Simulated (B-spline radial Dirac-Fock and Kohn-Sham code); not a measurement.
What relativity does to the binding energies of Bh¹⁰³⁺

System: Bh¹⁰³⁺, [He] 2s2 (predicted ground configuration).

Both columns are ΔSCF binding energies of the configuration average from a radial finite-basis atomic code: non-relativistic Hartree-Fock with a point nucleus, and Dirac-Fock with a finite nucleus and the Coulomb interaction alone, averaged over the two j levels with weights 2j+1.

```csv
shell,Hartree-Fock (eV),Dirac-Fock (eV),shift (eV),shift (%)
1s,152809.5,186643.8,+33834.35,+22.14
2s,37359.1,47971.6,+10612.53,+28.41
```

Relativity binds 1s, 2s more strongly, among those listed most of all 2s in relative terms.

Values without a named source are computed, but for edge energies of neutral atoms, which are taken from tables.
